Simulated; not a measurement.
Reactions of CH6BClGe, SMILES `C[B](Cl)[GeH3]`.

Isolated molecules relaxed with PBE0-D4/def2-TZVP; ΔE leaves out vibrations. CBS: MP2 limit from def2 TZ/QZ plus the TZ coupled-cluster correction, frozen cores. This one scheme is used for every species. Functionals use def2-TZVPP. For Ge, Se outer-core shells are correlated without core-valence functions, which leaves a few kJ/mol of doubt a bond. Scalar relativity is left out up to krypton. One conformer a species, not always the lowest.

```csv
reaction,CCSD(T)/CBS(def2) (kJ/mol)
`C[B](Cl)[GeH3]` + H₂Se → `C[B]([GeH3])[SeH]` + HCl,?
`C[B](Cl)[GeH3]` → `CBCl` + `[GeH2]`,163
`C[B](Cl)[GeH3]` + CH₃OH → `OC[B](Cl)[GeH3]` + CH₄,1
`C[B](Cl)[GeH3]` + `[SiH3][GeH2][SiH2][GeH2][GeH3]` → `[GeH3][SiH2][GeH2][SiH2][GeH2][GeH3]` + `CBCl`,-34
```

Question: Fill in the missing values. (An estimate is asked.)

Answer: the program gave: `C[B](Cl)[GeH3]` + H₂Se → `C[B]([GeH3])[SeH]` + HCl: +1.0 kJ/mol.

Largest T1 diagnostic: 0.012, for `C[B]([GeH3])[SeH]`.

Wall-clock times of runs on species here: CCSD(T)/def2-TZVPP single point (11 runs), 0.25 s to 6.3 min each. They ran on 2 to 6 threads of AMD EPYC 7R13 or Arm Neoverse V1 (where recorded), plus one NVIDIA H100 GPU for 2 of the runs. Some shared hosts and GPUs; development build.
